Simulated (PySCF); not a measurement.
Isomers of C5H13OPSi2.

All values: PBE0/pcSseg-1 (PySCF) at GFN2-xTB geometries, gas phase, one conformer each.

**Question.** Rank by HOMO–LUMO gap, highest first.
A. `[CH2:1]=[C:2]([CH2:3][SiH2:4][SiH2:5][PH2:6])[C:7]([CH3:8])=[O:9]` with C1–C2–C3–Si4 128°, C2–C3–Si4–Si5 99°, C3–Si4–Si5–P6 -59°, Si4–Si5–P6–H -83° and -176°, C1–C2–C7–C8 33°
B. `[CH:1]#[C:2][SiH2:3][Si@@H:4]([PH2:5])[O:6][CH:7]([CH3:8])[CH3:9]` with C2–Si3–Si4–P5 74°, Si3–Si4–P5–H -65° and 28°, Si3–Si4–O6–C7 -167°, Si4–O6–C7–C8 99°
C. `[PH2:1][Si@H:2]1[CH2:3][Si@H:4]([O:5][CH:6]2[CH2:7][CH2:8]2)[CH2:9]1` with H–P1–Si2–C3 179° and 87°, C3–Si4–O5–C6 78°, Si4–O5–C6–C7 -151°
D. `[PH2:1][Si@H:2]1[CH2:3][Si@@H:4]([O:5][CH:6]2[CH2:7][CH2:8]2)[CH2:9]1` with H–P1–Si2–C3 166° and 73°, C3–Si4–O5–C6 -40°, Si4–O5–C6–C7 80°, P1–Si2–C3–Si4 103°, Si2–C3–Si4–O5 -99°, O5–C6–C7–C8 107°, C3–Si4–C9–Si2 -9°
E. `[CH3:1][Si@@:2]([OH:3])([SiH2:4][PH2:5])[C:6]1=[CH:7][CH2:8][CH2:9]1` with C1–Si2–O3–H -58°, C1–Si2–Si4–P5 179°, Si2–Si4–P5–H -43° and 49°, C1–Si2–C6–C7 129°
F. `[CH:1]#[C:2][CH2:3][CH2:4][Si@@:5]([SiH3:6])([PH2:7])[O:8][CH3:9]` with C2–C3–C4–Si5 175°, C3–C4–Si5–Si6 56°, C4–Si5–P7–H -77° and -169°, C4–Si5–O8–C9 -72°

**Answer.** C (7.68 eV), D (7.50 eV), F (7.00 eV), B (6.78 eV), E (6.45 eV), A (4.90 eV).

**Question.** Rank by LUMO energy, lowest first.
A. `[CH2:1]=[C:2]([CH2:3][SiH3:4])[Si@@:5]1([PH2:6])[CH2:7][CH2:8][O:9]1` with C1–C2–C3–Si4 100°, C1–C2–Si5–P6 -42°, C2–Si5–P6–H 33° and -60°
B. `[CH:1]#[C:2][CH2:3][CH2:4][Si@@:5]([SiH3:6])([PH2:7])[O:8][CH3:9]` with C2–C3–C4–Si5 175°, C3–C4–Si5–Si6 56°, C4–Si5–P7–H -77° and -169°, C4–Si5–O8–C9 -72°
C. `[CH:1]#[C:2][SiH2:3][Si@@H:4]([PH2:5])[O:6][CH:7]([CH3:8])[CH3:9]` with C2–Si3–Si4–P5 74°, Si3–Si4–P5–H -65° and 28°, Si3–Si4–O6–C7 -167°, Si4–O6–C7–C8 99°
D. `[PH2:1][Si@H:2]1[CH2:3][Si@H:4]([O:5][CH:6]2[CH2:7][CH2:8]2)[CH2:9]1` with H–P1–Si2–C3 179° and 87°, C3–Si4–O5–C6 78°, Si4–O5–C6–C7 -151°
E. `[CH2:1]=[C:2]([CH2:3][SiH2:4][SiH2:5][PH2:6])[C:7]([CH3:8])=[O:9]` with C1–C2–C3–Si4 128°, C2–C3–Si4–Si5 99°, C3–Si4–Si5–P6 -59°, Si4–Si5–P6–H -83° and -176°, C1–C2–C7–C8 33°

**Answer.** E (-1.94 eV), A (-0.70 eV), C (-0.47 eV), B (-0.28 eV), D (0.30 eV).

**Question.** Rank by the highest Hirshfeld charge on any atom, lowest value first.
A. `[CH2:1]=[C:2]([CH2:3][SiH3:4])[Si@@:5]1([PH2:6])[CH2:7][CH2:8][O:9]1` with C1–C2–C3–Si4 100°, C1–C2–Si5–P6 -42°, C2–Si5–P6–H 33° and -60°
B. `[CH2:1]=[C:2]([CH2:3][SiH2:4][SiH2:5][PH2:6])[C:7]([CH3:8])=[O:9]` with C1–C2–C3–Si4 128°, C2–C3–Si4–Si5 99°, C3–Si4–Si5–P6 -59°, Si4–Si5–P6–H -83° and -176°, C1–C2–C7–C8 33°
C. `[CH:1]#[C:2][CH2:3][CH2:4][Si@@:5]([SiH3:6])([PH2:7])[O:8][CH3:9]` with C2–C3–C4–Si5 175°, C3–C4–Si5–Si6 56°, C4–Si5–P7–H -77° and -169°, C4–Si5–O8–C9 -72°
D. `[CH:1]#[C:2][SiH2:3][Si@@H:4]([PH2:5])[O:6][CH:7]([CH3:8])[CH3:9]` with C2–Si3–Si4–P5 74°, Si3–Si4–P5–H -65° and 28°, Si3–Si4–O6–C7 -167°, Si4–O6–C7–C8 99°
E. `[PH2:1][Si@H:2]1[CH2:3][Si@H:4]([O:5][CH:6]2[CH2:7][CH2:8]2)[CH2:9]1` with H–P1–Si2–C3 179° and 87°, C3–Si4–O5–C6 78°, Si4–O5–C6–C7 -151°
F. `[CH3:1][Si@@:2]([OH:3])([SiH2:4][PH2:5])[C:6]1=[CH:7][CH2:8][CH2:9]1` with C1–Si2–O3–H -58°, C1–Si2–Si4–P5 179°, Si2–Si4–P5–H -43° and 49°, C1–Si2–C6–C7 129°

**Answer.** B (+0.219 e), D (+0.283 e), C (+0.310 e), F (+0.355 e), A (+0.392 e), E (+0.421 e).

All values together:

```tsv
SMILES	μ (D)	HOMO (eV)	LUMO (eV)	lowest IAO charge (e)	highest IAO charge (e)	lowest Hirshfeld charge (e)	highest Hirshfeld charge (e)
C[Si@@](O)([SiH2]P)C1=CCC1	3.31	-6.92	-0.47	-0.792 (O)	+1.008 (Si)	-0.311 (O)	+0.355 (Si)
P[Si@H]1C[Si@H](OC2CC2)C1	1.39	-7.38	0.30	-0.865 (C)	+1.151 (Si)	-0.268 (C)	+0.421 (Si)
P[Si@H]1C[Si@@H](OC2CC2)C1	1.25	-7.31	0.18	-0.860 (C)	+1.147 (Si)	-0.267 (C)	+0.421 (Si)
C=C(C[SiH2][SiH2]P)C(C)=O	3.62	-6.84	-1.94	-0.524 (C)	+0.487 (Si)	-0.158 (C)	+0.219 (Si)
C#C[SiH2][Si@@H](P)OC(C)C	0.50	-7.25	-0.47	-0.653 (O)	+0.702 (Si)	-0.220 (O)	+0.283 (Si)
C#CCC[Si@@]([SiH3])(P)OC	0.70	-7.28	-0.28	-0.637 (O)	+0.828 (Si)	-0.229 (O)	+0.310 (Si)
C=C(C[SiH3])[Si@@]1(P)CCO1	1.96	-7.11	-0.70	-0.675 (O)	+1.062 (Si)	-0.251 (O)	+0.392 (Si)
```

Conformers: `[CH3:1][Si@@:2]([OH:3])([SiH2:4][PH2:5])[C:6]1=[CH:7][CH2:8][CH2:9]1` with C1–Si2–O3–H -58°, C1–Si2–Si4–P5 179°, Si2–Si4–P5–H -43° and 49°, C1–Si2–C6–C7 129°; `[PH2:1][Si@H:2]1[CH2:3][Si@H:4]([O:5][CH:6]2[CH2:7][CH2:8]2)[CH2:9]1` with H–P1–Si2–C3 179° and 87°, C3–Si4–O5–C6 78°, Si4–O5–C6–C7 -151°; `[PH2:1][Si@H:2]1[CH2:3][Si@@H:4]([O:5][CH:6]2[CH2:7][CH2:8]2)[CH2:9]1` with H–P1–Si2–C3 166° and 73°, C3–Si4–O5–C6 -40°, Si4–O5–C6–C7 80°, P1–Si2–C3–Si4 103°, Si2–C3–Si4–O5 -99°, O5–C6–C7–C8 107°, C3–Si4–C9–Si2 -9°; `[CH2:1]=[C:2]([CH2:3][SiH2:4][SiH2:5][PH2:6])[C:7]([CH3:8])=[O:9]` with C1–C2–C3–Si4 128°, C2–C3–Si4–Si5 99°, C3–Si4–Si5–P6 -59°, Si4–Si5–P6–H -83° and -176°, C1–C2–C7–C8 33°; `[CH:1]#[C:2][SiH2:3][Si@@H:4]([PH2:5])[O:6][CH:7]([CH3:8])[CH3:9]` with C2–Si3–Si4–P5 74°, Si3–Si4–P5–H -65° and 28°, Si3–Si4–O6–C7 -167°, Si4–O6–C7–C8 99°; `[CH:1]#[C:2][CH2:3][CH2:4][Si@@:5]([SiH3:6])([PH2:7])[O:8][CH3:9]` with C2–C3–C4–Si5 175°, C3–C4–Si5–Si6 56°, C4–Si5–P7–H -77° and -169°, C4–Si5–O8–C9 -72°; `[CH2:1]=[C:2]([CH2:3][SiH3:4])[Si@@:5]1([PH2:6])[CH2:7][CH2:8][O:9]1` with C1–C2–C3–Si4 100°, C1–C2–Si5–P6 -42°, C2–Si5–P6–H 33° and -60°.

Cost: 7 timed runs behind this (PBE0/pcSseg-1 NMR shielding; inputs of 22 atoms) took 93 s to 3.6 min of wall time each (median 2.7 min), on one thread of various Arm Neoverse and Intel Xeon processors. The hosts were shared with other jobs, which can slow a run.
